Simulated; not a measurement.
Np I, configuration [Rn] 5f4 6d1 7s2.

Method: Dirac Kohn-Sham, exchange-only PBE, spin-unpolarised, spherical densities, point nucleus; open shells fill j = l - 1/2 first; computed with a radial shooting solver on a logarithmic mesh with Libxc functionals.

Energy parts (hartree):
total: -28873.7372
kinetic: 35663.8878
electron-nucleus: -74801.3428
Hartree: 10746.2959
exchange: -482.5782

Orbitals (lengths in bohr, moments of r in powers of bohr; r(max) is where P^2 peaks; r(90%) holds 90 % of the orbital's charge):
orbital,occ.,eigenvalue (hartree),<r^2>,r(90%),r(max)
1s1/2,2,-4370.928,0.0002534,0.0249,0.007950
2s1/2,2,-819.6089,0.003728,0.0880,0.04771
2p1/2,2,-790.3450,0.002565,0.0762,0.03396
2p3/2,4,-641.7926,0.003729,0.0899,0.04303
3s1/2,2,-207.5900,0.02413,0.214,0.1348
3p1/2,2,-194.3416,0.02167,0.206,0.1247
3p3/2,4,-160.0134,0.02778,0.232,0.1427
3d3/2,4,-139.2262,0.02082,0.207,0.1096
3d5/2,6,-132.3080,0.02244,0.214,0.1144
4s1/2,2,-53.21190,0.1117,0.450,0.2998
4p1/2,2,-47.23447,0.1113,0.453,0.2957
4p3/2,4,-38.23523,0.1387,0.505,0.3305
4d3/2,4,-28.77387,0.1377,0.512,0.3181
4d5/2,6,-27.12565,0.1463,0.527,0.3281
4f5/2,6,-14.68482,0.1392,0.534,0.2784
4f7/2,8,-14.25129,0.1434,0.542,0.2827
5s1/2,2,-11.86017,0.4773,0.922,0.6215
5p1/2,2,-9.52426,0.5179,0.966,0.6390
5p3/2,4,-7.36591,0.6455,1.08,0.7111
5d3/2,4,-3.95867,0.8151,1.23,0.7666
5d5/2,6,-3.63805,0.8700,1.27,0.7902
5f5/2,4,-0.12265,2.531,2.31,1.013
5f7/2,0,-0.08796,2.777,2.43,1.034
6s1/2,2,-1.77853,2.322,2.05,1.320
6p1/2,2,-1.10243,2.934,2.33,1.441
6p3/2,4,-0.75295,3.919,2.70,1.639
6d3/2,1,-0.06449,13.35,5.35,2.329
6d5/2,0,-0.04731,16.40,5.99,2.477
7s1/2,2,-0.13320,19.44,6.13,3.449

The highest occupied level is 6d3/2 at -1.755 eV. The configuration is held as typed, so some empty levels lie below it. The density falls to 0.001 e/bohr^3 at r = 5.36 bohr. For comparison, the ionisation energy in NIST's Atomic Spectra Database is 6.266 eV (measured). In exact Kohn-Sham theory the highest level is minus the ionisation energy, but local and semilocal functionals leave it too shallow, through self-interaction and a potential that decays too fast; potentials with the right tail come closer.

Beside tabulated values, note that spin-unpolarised runs miss the spin-polarisation part of the exchange energy of open shells.

Timing: the calculation behind this took 0.22 s of wall time on one thread of Arm Neoverse V2. The host was shared with other jobs.
